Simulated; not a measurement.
The numbers below are computed, except where a source is named.
Species: Rf10+. Configuration: [Rn] 5f8. Code: a radial shooting solver on a logarithmic mesh with Libxc functionals. Model: Dirac Kohn-Sham, relativistic LDA (MacDonald-Vosko exchange, VWN5 correlation), spin-unpolarised, spherical densities, finite nucleus; open shells fill j = l - 1/2 first; Fermi nuclear charge, rms radius 5.95 fm (estimated from 0.836 A^(1/3) + 0.57 fm).

Normalised radial functions P(r) = r R(r) (large component), r in bohr:

| r | 6s1/2 |
|---|---|
| 0.000863 | 0.1080 |
| 0.00134 | 0.1348 |
| 0.002064 | 0.1607 |
| 0.003205 | 0.1785 |
| 0.004976 | 0.1728 |
| 0.007726 | 0.1215 |
| 0.0119 | 0.0079 |
| 0.01848 | -0.1559 |
| 0.02869 | -0.2609 |
| 0.0442 | -0.1251 |
| 0.06862 | 0.2487 |
| 0.1066 | 0.2903 |
| 0.1654 | -0.3335 |
| 0.2548 | -0.2943 |
| 0.3957 | 0.6562 |
| 0.6144 | -0.0241 |
| 0.9464 | -1.1864 |
| 1.469 | -0.6902 |
| 2.282 | -0.0868 |
| 3.543 | -0.0015 |

6s1/2: eigenvalue -233.36 eV, 5 radial nodes at r = 0.0122, 0.0518, 0.134, 0.291, 0.610 bohr, <r> = 1.06 bohr, 90 % of the charge inside 1.48 bohr.

Run time: the run behind this took 0.18 s of wall time on one thread (processor not recorded).
